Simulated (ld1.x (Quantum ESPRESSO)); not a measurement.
**americium (Am): excitation energies, all-electron against RRKJ**

Am, norm-conserving RRKJ (Kleinman–Bylander form), made with ld1.x (Quantum ESPRESSO) 7.5 (PBE, scalar-relativistic). Core [Xe] 4f14 5d10 5f7, reference 6s2 6p6 6d0 7s0 7p0 (charge +2). Waves: 6p (bound): rc 2.70 bohr; 6d (bound, empty): rc 3.00 bohr; 6s (bound): rc 2.05 bohr. Local part: the s channel. Core correction: a·sin(br)/r model core inside 1.15 bohr.

Energies are relative to the spin-unpolarised reference configuration 6s2 6p6 6d0 7s0 7p0; without spin polarisation the order of configurations can differ from experiment.

```json
{"valence configuration": "6s2 6p6 6d0 7s2 7p0", "charge": "0", "ΔE all-electron (eV)": "-18.267", "error AE − PS (meV)": "+1217"}
{"valence configuration": "6s2 6p6 6d0 7s1 7p0", "charge": "+1", "ΔE all-electron (eV)": "-11.876", "error AE − PS (meV)": "+917"}
{"valence configuration": "6s2 6p6 6d0 7s1.5 7p0", "charge": "+0.5", "ΔE all-electron (eV)": "-15.716", "error AE − PS (meV)": "+1125"}
{"valence configuration": "6s2 6p6 6d1 7s1 7p0", "charge": "0", "ΔE all-electron (eV)": "-15.548", "error AE − PS (meV)": "+486"}
{"valence configuration": "6s2 6p6 6d0 7s0 7p2", "charge": "0", "ΔE all-electron (eV)": "-11.903", "error AE − PS (meV)": "+109"}
{"valence configuration": "6s1 6p6 6d0 7s2 7p0", "charge": "+1", "ΔE all-electron (eV)": "37.760", "error AE − PS (meV)": "+2490"}
{"valence configuration": "6s2 6p6 6d0 7s1 7p1", "charge": "0", "ΔE all-electron (eV)": "-15.203", "error AE − PS (meV)": "+781"}
```

Levels in the configuration 6s2 6p6 6d0 7s1.5 7p0:

```tsv
level	all-electron (eV)	pseudo (eV)
6s	-53.851	-52.224
6p	-25.891	-24.578
7s	-6.369	-6.650
```

Time and hardware: the run behind this needed 2 s of wall time on one thread (processor not recorded).
